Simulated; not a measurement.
Geometry (Å), basis def2-TZVP:
```xyz
3

Ti     1.12685    -0.41088     0.01085
O      2.11952    -0.39209    -1.26634
Br    -1.19277     0.34788     0.28263
```

Output of a run of the program:

```
Functional definition: SVWN5
integrals: 0.05 GiB planned
940 factors; their error is unknown
mean field: 0.43 GiB planned
mean field evaluation 1: about -95034.8873 eV, gradient 5.4e1 eV
mean field evaluation 2: about -94858.0023 eV, gradient 1.4e2 eV
mean field evaluation 4: about -95039.7360 eV, gradient 3.6e1 eV
mean field evaluation 8: about -95045.7175 eV, gradient 2.7e0 eV
mean field evaluation 16: about -95045.7187 eV, gradient 1.6e-3 eV
mean field evaluation 32: about -95045.7920 eV, gradient 4.1e-4 eV
mean field evaluation 64: about -95045.7187 eV, gradient 1.4e-3 eV
mean field evaluation 96: about -95045.7266 eV, gradient 3.7e0 eV
mean field -95045.79203266 eV, -3492.8684328485 hartree, gradient 9.0e-6 eV, S^2 0.756611; 8 other end points of the search recorded, 0 dependent functions left out
the calculation of the forces begins
reference -95045.79207496 eV, -3492.8684344031 hartree; 33, 32 occupied and 91, 92 virtual orbitals, 940 factors
relax step   1: F+E_penalty+E_count = -95045.79203266 eV  Δ(F+E_penalty+E_count) = +0.000e0 eV  max|allowed force component| = 7.108e-1 eV/Å  Δτ_max = 0.0000 Å  (342 SCF iters, accepted)
these checks for a lower state are left out or cut short: starts, cluster_reference, orbital_swaps, neighbouring_geometries, increment
integrals: 0.05 GiB planned
940 factors; their error is unknown
mean field: 0.44 GiB planned
mean field -95045.88251509 eV, -3492.8717580166 hartree, gradient 3.2e-6 eV, S^2 0.756835; 0 other end points of the search recorded, 0 dependent functions left out
the calculation of the forces begins
reference -95045.88255749 eV, -3492.8717595748 hartree; 33, 32 occupied and 91, 92 virtual orbitals, 940 factors
relax step   2: F+E_penalty+E_count = -95045.88251509 eV  Δ(F+E_penalty+E_count) = -9.048e-2 eV  max|allowed force component| = 1.592e0 eV/Å  Δτ_max = 0.1948 Å  (56 SCF iters, accepted)
these checks for a lower state are left out or cut short: starts, cluster_reference, orbital_swaps, neighbouring_geometries, increment
integrals: 0.05 GiB planned
940 factors; their error is unknown
mean field: 0.44 GiB planned
mean field evaluation 128: about -95045.9158 eV, gradient 1.5e-5 eV
mean field -95045.91582517 eV, -3492.8729821395 hartree, gradient 6.1e-6 eV, S^2 0.756016; 0 other end points of the search recorded, 0 dependent functions left out
the calculation of the forces begins
reference -95045.91586773 eV, -3492.8729837034 hartree; 33, 32 occupied and 91, 92 virtual orbitals, 940 factors
relax step   3: F+E_penalty+E_count = -95045.91582517 eV  Δ(F+E_penalty+E_count) = -3.331e-2 eV  max|allowed force component| = 7.253e-1 eV/Å  Δτ_max = 0.0251 Å  (43 SCF iters, accepted)
these checks for a lower state are left out or cut short: starts, cluster_reference, orbital_swaps, neighbouring_geometries, increment
integrals: 0.05 GiB planned
940 factors; their error is unknown
mean field: 0.44 GiB planned
mean field -95045.92647589 eV, -3492.8733735460 hartree, gradient 1.0e-5 eV, S^2 0.755661; 0 other end points of the search recorded, 0 dependent functions left out
the calculation of the forces begins
reference -95045.92651847 eV, -3492.8733751107 hartree; 33, 32 occupied and 91, 92 virtual orbitals, 940 factors
relax step   4: F+E_penalty+E_count = -95045.92647589 eV  Δ(F+E_penalty+E_count) = -1.065e-2 eV  max|allowed force component| = 1.730e-1 eV/Å  Δτ_max = 0.0289 Å  (40 SCF iters, accepted)
these checks for a lower state are left out or cut short: starts, cluster_reference, orbital_swaps, neighbouring_geometries, increment
integrals: 0.05 GiB planned
940 factors; their error is unknown
mean field: 0.44 GiB planned
mean field evaluation 160: about -95045.9273 eV, gradient 7.5e-6 eV
mean field -95045.92731773 eV, -3492.8734044833 hartree, gradient 7.5e-6 eV, S^2 0.755620; 0 other end points of the search recorded, 0 dependent functions left out
the calculation of the forces begins
reference -95045.92736030 eV, -3492.8734060477 hartree; 33, 32 occupied and 91, 92 virtual orbitals, 940 factors
relax step   5: F+E_penalty+E_count = -95045.92731773 eV  Δ(F+E_penalty+E_count) = -8.418e-4 eV  max|allowed force component| = 6.814e-3 eV/Å  Δτ_max = 0.0081 Å  (43 SCF iters, accepted)
these checks for a lower state are left out or cut short: starts, cluster_reference, orbital_swaps, neighbouring_geometries, increment
integrals: 0.05 GiB planned
940 factors; their error is unknown
mean field: 0.44 GiB planned
mean field -95045.92732036 eV, -3492.8734045799 hartree, gradient 9.7e-6 eV, S^2 0.755629; 0 other end points of the search recorded, 0 dependent functions left out
the calculation of the forces begins
reference -95045.92736293 eV, -3492.8734061443 hartree; 33, 32 occupied and 91, 92 virtual orbitals, 940 factors
relax step   6: F+E_penalty+E_count = -95045.92732036 eV  Δ(F+E_penalty+E_count) = -2.630e-6 eV  max|allowed force component| = 5.465e-3 eV/Å  Δτ_max = 0.0009 Å  (32 SCF iters, accepted)
these checks for a lower state are left out or cut short: starts, cluster_reference, orbital_swaps, neighbouring_geometries, increment
integrals: 0.05 GiB planned
940 factors; their error is unknown
mean field: 0.44 GiB planned
mean field -95045.92732178 eV, -3492.8734046319 hartree, gradient 2.9e-6 eV, S^2 0.755624; 0 other end points of the search recorded, 0 dependent functions left out
the calculation of the forces begins
reference -95045.92736435 eV, -3492.8734061963 hartree; 33, 32 occupied and 91, 92 virtual orbitals, 940 factors
relax step   7: F+E_penalty+E_count = -95045.92732178 eV  Δ(F+E_penalty+E_count) = -1.415e-6 eV  max|allowed force component| = 4.114e-6 eV/Å  Δτ_max = 0.0003 Å  (32 SCF iters, accepted)
integrals: 0.05 GiB planned
940 factors; their error is unknown
mean field: 0.44 GiB planned
mean field evaluation 192: about -95045.6873 eV, gradient 2.0e-1 eV
mean field -95045.92732178 eV, -3492.8734046319 hartree, gradient 2.9e-6 eV, S^2 0.755624; 6 other end points of the search recorded, 0 dependent functions left out
the calculation of the forces begins
reference -95045.92736435 eV, -3492.8734061963 hartree; 33, 32 occupied and 91, 92 virtual orbitals, 940 factors
Total energy: -95045.92736435 eV, -3492.8734061963 hartree
Atom 0 at     1.176266    -0.469661     0.149104 Å, force    -0.000004     0.000001     0.000001 eV/Å
Atom 1 at     1.900536    -0.312643    -1.267088 Å, force    -0.000000     0.000000    -0.000001 eV/Å
Atom 2 at    -1.023201     0.327226     0.145124 Å, force     0.000004    -0.000001    -0.000000 eV/Å
Dipole moment:     0.447913    -0.397287     0.795035 e Å
```

### Question
Write an input that produces this run.

### Answer
One answer among several that fit: 
Input:
```yaml
crystal:
  periodic: [false, false, false]
  atoms:
    - {symbol: Ti, position_ang: [1.12684954, -0.41087601, 0.01085392]}
    - {symbol: O, position_ang: [2.11951871, -0.39208638, -1.26634104]}
    - {symbol: Br, position_ang: [-1.19276684, 0.34788467, 0.28262691]}
basis:
  gaussian:
    orbitals: def2-TZVP
hamiltonian:
  xc: {name: SVWN5}
magnetization: {spin_polarized: true, initial_magnetization: 1}
relax: {f_tol: 0.003, max_steps: 100}
```
